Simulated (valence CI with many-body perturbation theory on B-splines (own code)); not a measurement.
**E1 transitions of Rf XCVIII**

Calculated by valence CI with perturbative core correlation (CI+MBPT): five valence electrons over a frozen Dirac-Fock core [He], a basis of 11 s, 11 p, 10 d, 8 f, 5 g, 2 h functions for each j, with the one-electron correlation potential Σ1, the two-electron term Σ2, the three-electron term Σ3, Breit, model QED; selected CI, second order for the rest, scaled by the run's own slope (own B-spline code, finite nucleus).

The last digits are not significant, and no measured levels were compared; by estimate large intervals hold to a few tenths of a per cent, small ones and those within an open d or f shell to about a per cent. Among the levels kept, up to 6800 cm⁻¹ of a level comes from second order outside the variational space, and about a tenth of that is noise between levels of different J, which matters for small intervals.

Lines 1 to 50 of 600 in falling wavelength, among levels below 31673 eV, chosen from the strongest by gf and those to the six lowest levels. Wavelengths and rates use the calculated energies. Electric multipoles are in the length gauge, E1 and E2 with the static RPA response of the core. Weak lines are less certain than strong ones. Lines between different terms over intervals too small for the method are left out, as are lines whose strength nearly cancels. The highest levels of a list are the least certain.

Levels are named by their leading jj configuration (3d3/2^4 stands for four electrons in 3d with j = 3/2), which in mixed levels can hold well under half, so a name can repeat and another be missing. Letters in brackets count levels of one name in rising energy.

```
λ vac (Å)                               Upper                               Lower   A (s⁻¹)  log gf  Branch %
     1179        (2s^2 2p1/2^2 6h11/2) J=11/2          (2s^2 2p1/2^2 6g9/2) J=9/2  5.17e+07   -0.89       0.0
    926.3          (2s^2 2p1/2^2 6d3/2) J=3/2          (2s^2 2p1/2^2 6p3/2) J=3/2  4.22e+07   -1.66       0.0
    774.9          (2s^2 2p1/2^2 6h9/2) J=9/2          (2s^2 2p1/2^2 6g7/2) J=7/2  1.78e+08   -0.80       0.0
    740.4          (2s^2 2p1/2^2 6g9/2) J=9/2          (2s^2 2p1/2^2 6f7/2) J=7/2  3.69e+08   -0.52       0.0
    622.5          (2s^2 2p1/2^2 6p1/2) J=1/2             (2s^2 2p1/2^2 6s) J=1/2  6.59e+08   -1.12       0.0
    527.3          (2s^2 2p1/2^2 5d3/2) J=3/2          (2s^2 2p1/2^2 5p3/2) J=3/2  1.03e+08   -1.77       0.0
    437.8          (2s^2 2p1/2^2 6g7/2) J=7/2          (2s^2 2p1/2^2 6f5/2) J=5/2  1.72e+09   -0.40       0.0
    436.1          (2s^2 2p1/2^2 5g9/2) J=9/2          (2s^2 2p1/2^2 5f7/2) J=7/2  5.64e+08   -0.79       0.0
    367.3          (2s^2 2p1/2^2 6f7/2) J=7/2          (2s^2 2p1/2^2 6d5/2) J=5/2  3.91e+09   -0.20       0.0
    350.9          (2s^2 2p1/2^2 5p1/2) J=1/2             (2s^2 2p1/2^2 5s) J=1/2  1.68e+09   -1.21       0.0
    257.5          (2s^2 2p1/2^2 5g7/2) J=7/2          (2s^2 2p1/2^2 5f5/2) J=5/2  2.64e+09   -0.68       0.0
    240.7          (2s^2 2p1/2^2 4d3/2) J=3/2          (2s^2 2p1/2^2 4p3/2) J=3/2  3.86e+08   -1.87       0.0
    212.1          (2s^2 2p1/2^2 5f7/2) J=7/2          (2s^2 2p1/2^2 5d5/2) J=5/2  8.34e+09   -0.35       0.0
    182.4          (2s^2 2p1/2^2 6f5/2) J=5/2          (2s^2 2p1/2^2 6d3/2) J=3/2  2.96e+10   -0.05       0.0
    168.1          (2s^2 2p1/2^2 4p1/2) J=1/2             (2s^2 2p1/2^2 4s) J=1/2  5.62e+09   -1.32       0.0
    165.0          (2s^2 2p1/2^2 6d5/2) J=5/2          (2s^2 2p1/2^2 6p3/2) J=3/2  4.65e+10    0.06       0.0
    110.1          (2s^2 2p1/2^2 4f7/2) J=7/2          (2s^2 2p1/2^2 4d5/2) J=5/2  1.67e+10   -0.62       0.0
    104.9          (2s^2 2p1/2^2 5f5/2) J=5/2          (2s^2 2p1/2^2 5d3/2) J=3/2  6.40e+10   -0.20       0.0
    95.03          (2s^2 2p1/2^2 5d5/2) J=5/2          (2s^2 2p1/2^2 5p3/2) J=3/2  1.10e+11   -0.05       0.0
    93.24          (2s^2 2p1/2^2 3d3/2) J=3/2          (2s^2 2p1/2^2 3p3/2) J=3/2  1.49e+09   -2.11       0.0
    86.98      (2s 2p1/2^2 2p3/2 3p1/2) J=5/2     (2s 2p1/2^2 2p3/2 3s) J=3/2 [a]  5.27e+09   -1.45       0.0
    84.28  (2s 2p1/2^2 2p3/2 3d3/2) J=5/2 [b]  (2s 2p1/2^2 2p3/2 3p3/2) J=5/2 [b]  1.65e+09   -1.98       0.0
    84.04  (2s 2p1/2^2 2p3/2 3p1/2) J=3/2 [a]     (2s 2p1/2^2 2p3/2 3s) J=3/2 [a]  2.16e+09   -2.04       0.0
    77.43      (2s^2 2p1/2 2p3/2 3p1/2) J=5/2     (2s^2 2p1/2 2p3/2 3s) J=3/2 [b]  7.72e+09   -1.38       0.0
    77.26  (2s 2p1/2^2 2p3/2 3p1/2) J=3/2 [b]     (2s 2p1/2^2 2p3/2 3s) J=3/2 [b]  7.99e+09   -1.54       0.0
    76.92      (2s 2p1/2^2 2p3/2 3p1/2) J=1/2     (2s 2p1/2^2 2p3/2 3s) J=3/2 [b]  1.28e+10   -1.64       0.0
    76.80      (2s^2 2p1/2 2p3/2 3d3/2) J=7/2      (2s^2 2p1/2 2p3/2 3p3/2) J=7/2  2.20e+09   -1.81       0.0
    75.58  (2s^2 2p1/2 2p3/2 3p1/2) J=3/2 [a]         (2s^2 2p1/2 2p3/2 3s) J=1/2  4.94e+09   -1.77       0.0
    74.51  (2s^2 2p1/2 2p3/2 3p1/2) J=3/2 [a]         (2s^2 2p1/2 2p3/2 3s) J=5/2  4.11e+09   -1.86       0.0
    73.20      (2s 2p1/2^2 2p3/2 3d3/2) J=7/2      (2s 2p1/2^2 2p3/2 3p3/2) J=7/2  2.66e+09   -1.77       0.0
    71.38      (2s^2 2p1/2 2p3/2 3p1/2) J=5/2         (2s^2 2p1/2 2p3/2 3s) J=5/2  8.97e+09   -1.39       0.0
    70.32      (2s^2 2p1/2 2p3/2 3p1/2) J=1/2     (2s^2 2p1/2 2p3/2 3s) J=3/2 [a]  1.72e+10   -1.59       0.1
    68.89  (2s^2 2p1/2 2p3/2 3p1/2) J=3/2 [a]     (2s^2 2p1/2 2p3/2 3s) J=3/2 [a]  9.20e+09   -1.58       0.1
    68.09  (2s 2p1/2^2 2p3/2 3p1/2) J=3/2 [b]         (2s 2p1/2^2 2p3/2 3s) J=1/2  1.03e+10   -1.54       0.0
    67.58          (2s^2 2p1/2^2 3p1/2) J=1/2             (2s^2 2p1/2^2 3s) J=1/2  2.33e+10   -1.50       0.1
    64.97  (2s^2 2p1/2 2p3/2 3d3/2) J=5/2 [b]  (2s^2 2p1/2 2p3/2 3p3/2) J=5/2 [a]  2.43e+09   -2.03       0.0
    63.90      (2s 2p1/2^2 2p3/2 3p1/2) J=5/2         (2s 2p1/2^2 2p3/2 3s) J=5/2  1.36e+10   -1.30       0.0
    62.30  (2s 2p1/2^2 2p3/2 3p1/2) J=3/2 [a]         (2s 2p1/2^2 2p3/2 3s) J=5/2  2.43e+10   -1.25       0.0
    54.94          (2s^2 2p1/2^2 4f5/2) J=5/2          (2s^2 2p1/2^2 4d3/2) J=3/2  1.24e+11   -0.47       0.0
    48.61  (2s^2 2p1/2 2p3/2 3p1/2) J=3/2 [b]     (2s^2 2p1/2 2p3/2 3s) J=3/2 [b]  1.34e+10   -1.72       0.0
    48.41          (2s^2 2p1/2^2 4d5/2) J=5/2          (2s^2 2p1/2^2 4p3/2) J=3/2  3.03e+11   -0.19       0.0
    46.57  (2s^2 2p1/2 2p3/2 3p1/2) J=3/2 [b]         (2s^2 2p1/2 2p3/2 3s) J=1/2  1.09e+10   -1.85       0.0
    46.16  (2s^2 2p1/2 2p3/2 3p1/2) J=3/2 [b]         (2s^2 2p1/2 2p3/2 3s) J=5/2  4.33e+10   -1.26       0.1
    45.55          (2s^2 2p1/2^2 6d3/2) J=3/2          (2s^2 2p1/2^2 6p1/2) J=1/2  1.69e+12    0.32       0.5
    44.49          (2s^2 2p1/2^2 6p3/2) J=3/2             (2s^2 2p1/2^2 6s) J=1/2  1.85e+12    0.34       1.6
    43.93  (2s^2 2p1/2 2p3/2 3p1/2) J=3/2 [b]     (2s^2 2p1/2 2p3/2 3s) J=3/2 [a]  1.12e+10   -1.89       0.0
    27.30      (2s 2p1/2^2 2p3/2 3p1/2) J=5/2  (2s^2 2p1/2 2p3/2 3p1/2) J=3/2 [b]  1.92e+10   -1.89       0.0
    25.94          (2s^2 2p1/2^2 5d3/2) J=3/2          (2s^2 2p1/2^2 5p1/2) J=1/2  4.16e+12    0.22       0.8
    25.31          (2s^2 2p1/2^2 5p3/2) J=3/2             (2s^2 2p1/2^2 5s) J=1/2  4.71e+12    0.26       3.0
    23.90      (2s 2p1/2^2 2p3/2 3d3/2) J=7/2  (2s^2 2p1/2 2p3/2 3d3/2) J=5/2 [b]  3.32e+10   -1.64       0.0
```

Timing: the run behind this took 76 s on one thread of Intel Xeon 6975P-C (Granite Rapids). The host was shared, so the time is rough.
